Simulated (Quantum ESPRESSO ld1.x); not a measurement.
Values are calculated unless marked as measured or tabulated.
Cf+, 97 electrons, occupied as [Rn] 5f10 7s1. Level of theory: scalar-relativistic Kohn-Sham, LDA (Slater exchange, VWN5 correlation), spin-polarised, spherical densities, point nucleus; open shells are filled with parallel spins first (ld1.x of Quantum ESPRESSO 7.5).

X-ray form factor f0, the Fourier transform of the density (f0(0) = 97):

sin(theta)/lambda (1/angstrom),f0 (electrons)
0.05,95.781
0.1,92.572
0.15,88.238
0.2,83.458
0.25,78.630
0.3,73.997
0.4,65.779
0.5,59.042
0.6,53.487
0.8,44.786
1,38.266
1.25,32.019
1.5,26.993
2,19.538

Time and hardware: the calculation behind this took 1.3 s (wall time) on one thread of Intel Xeon at 2.6 GHz. The host was shared, so the time is rough.
